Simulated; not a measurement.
Coulomb parameter of the 5f shell of the americium ion Am2+ in the model configuration [Rn] 5f5 6d2, as a second difference U = [E(n + 1) + E(n - 1) - 2 E(n)] / (1)^2 with all orbitals relaxed. "Bare": the charge of the atom changes with n. "Screened": the 6d shell takes up the change at fixed total charge, which measures U(5f,5f) + U(6d,6d) - 2 U(5f,6d). Calculated with a radial shooting solver on a logarithmic mesh with Libxc functionals: scalar-relativistic Kohn-Sham, PBE, spin-unpolarised, spherical densities, point nucleus.

start: configuration [Rn] 5f5 6d2; E - E(n) (eV) 0.000
bare +1: configuration [Rn] 5f6 6d2; E - E(n) (eV) -17.168
bare -1: configuration [Rn] 5f4 6d2; E - E(n) (eV) 30.578
screened +1: configuration [Rn] 5f6 6d1; E - E(n) (eV) -6.498
screened -1: configuration [Rn] 5f4 6d3; E - E(n) (eV) 9.170

U(bare) = 13.410 eV, U(screened by 6d) = 2.672 eV, against the Slater integral F0(5f,5f) = 20.416 eV with frozen orbitals.

Timing: 5 timed runs behind this took 0.14 to 0.16 s of wall time each (median 0.15 s), on one thread (processor not recorded).
